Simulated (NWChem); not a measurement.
Species: CH7AlO3; SMILES of its parts O.[CH3][Al]([OH])[OH]

```xyz
12

Al     0.0461     0.2010    -0.1676
C     -0.3663     2.0495     0.3255
H     -0.3138     2.7280    -0.5525
H      0.3256     2.4537     1.0937
H     -1.3973     2.1250     0.7301
O      1.6799    -0.3748    -0.4325
H      2.4425     0.2202    -0.4828
O     -1.1693    -0.7955    -0.9864
H     -1.1130    -1.0508    -1.9187
O     -0.2740    -1.1070     1.3399
H      0.5993    -1.5577     1.3047
H     -0.8379    -1.6092     0.6822
```
Atoms are numbered in this order, from 1.

Computed with NWChem. Geometry: optimised at PBE-D3(BJ)/def2-SVP. No frequency run checked for a minimum.

### Question
Estimate the computed values for OLYP/def2-SVP. Quantities: highest occupied level (eV); orbital gap (eV); dipole (D).

### Answer
```
Quantity                     Value
---------------------------  -----
highest occupied level (eV)  -6.00
orbital gap (eV)              5.79
dipole (D)                    1.49
```
